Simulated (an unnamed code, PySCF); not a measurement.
HS, charge -1, singlet, at a GFN2-xTB geometry. Base run: CASSCF(2,4)/6-31G in PySCF.

Here is a job for PySCF.
```python
from pyscf import gto, scf, mcscf
import numpy

mol = gto.Mole()
mol.atom = '''
    S    -0.00000000   -0.00000000   -0.07863597
    H     0.00000000    0.00000000    1.25817552
'''
mol.basis = '6-31g'
mol.charge = -1
mol.verbose = 4
mol.build()

mf = scf.RHF(mol)
mf.kernel()
mc = mcscf.CASSCF(mf, 4, 2)
mc.fix_spin_(ss=0.0)
mc.kernel()
occ = numpy.linalg.eigvalsh(mc.fcisolver.make_rdm1(mc.ci, mc.ncas, mc.nelecas))[::-1]
ss = mc.fcisolver.spin_square(mc.ci, mc.ncas, mc.nelecas)[0]
print('natural occupations', occ.round(4), ' <S^2>', round(ss, 4))
```

Programs used: unnamed code, PySCF; a row that names a program was run with it.

Variants of this job, named by their change:

```csv
change,ΔE vs base (mEh),natural occupations,<S^2> of the state
base,0.000,2.00 0.00 0.00 0.00,0.00
state_average = 2 states,4.533,-,-
fix_spin_ = off,0.000,2.00 0.00 0.00 0.00,0.00
orbitals = fixed (CASCI),0.107,2.00 0.00 0.00 0.00,0.00
"active space = 8 electrons, 6 orbitals",[?],[?],0.00
correction = SC-NEVPT2,[?],2.00 0.00 0.00 0.00,0.00
"active space = 8 electrons, 9 orbitals",-60.400,1.99 1.98 1.98 1.97 0.03 0.02 0.02 0.01 0.01,0.00
"active space = 4 electrons, 3 orbitals",-0.256,2.00 2.00 0.00,0.00
"code = unnamed; correction = SC-NEVPT2, all electrons",[?],-,-
conv_tol = 1e-5,0.000,2.00 0.00 0.00 0.00,0.00
solver = newton,0.000,2.00 0.00 0.00 0.00,0.00
```

**Question.** Complete the blanks.

**Answer.** 
- active space = 8 electrons, 6 orbitals, ΔE vs base (mEh): -22.728
- active space = 8 electrons, 6 orbitals, natural occupations: 2.00 2.00 2.00 1.97 0.03 0.00
- correction = SC-NEVPT2, ΔE vs base (mEh): -52.958
- code = unnamed; correction = SC-NEVPT2, all electrons, ΔE vs base (mEh): -58.510

Active orbitals are taken around the Fermi level unless the row says otherwise; CASSCF can end in different local minima, and two programs can end on different orbitals. State-averaged rows give the lowest state.
